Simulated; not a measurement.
H4Cl2GaN (SMILES N.[Cl][GaH][Cl]), singlet, geometry from GFN2-xTB (such geometries of metal compounds can be far from the true shape); the program with PBE/6-31G*.

The input:
Input:
```yaml
crystal:
  periodic: [false, false, false]
  atoms:
    - {symbol: Ga, position_ang: [0.46420329, 0.03970352, 0.03570644]}
    - {symbol: H, position_ang: [1.99995795, -0.10828074, -0.01360546]}
    - {symbol: Cl, position_ang: [-0.50133830, -0.39068136, 1.84246106]}
    - {symbol: Cl, position_ang: [-0.42251646, 1.45127371, -1.23041425]}
    - {symbol: N, position_ang: [-0.03791405, -1.82668274, -1.09592992]}
    - {symbol: H, position_ang: [0.29932688, -2.66454621, -0.62513717]}
    - {symbol: H, position_ang: [0.33570585, -1.81442108, -2.04337399]}
    - {symbol: H, position_ang: [-1.05436335, -1.88685183, -1.15806950]}
basis:
  gaussian:
    orbitals: 6-31G*
hamiltonian:
  xc: pbe
```

It wrote (shortened):

```
Functional definition: PBE
1210 factors; their error is unknown
mean field evaluation 1: about -78947.1522 eV, gradient 6.0e1 eV
mean field evaluation 2: about -78934.4841 eV, gradient 9.8e1 eV
mean field evaluation 4: about -78953.5965 eV, gradient 3.1e0 eV
mean field evaluation 8: about -78953.5927 eV, gradient 1.6e-1 eV
mean field evaluation 16: about -78953.5927 eV, gradient 1.3e-5 eV
mean field -78953.59274020 eV, -2901.4910165350 hartree, gradient 1.2e-5 eV, S^2 0.000000; 0 other end points of the search recorded, 0 dependent functions left out
reference -78953.59278616 eV, -2901.4910182239 hartree; 38, 38 occupied and 58, 58 virtual orbitals, 1210 factors
Total energy: -78953.59278616 eV, -2901.4910182239 hartree
```
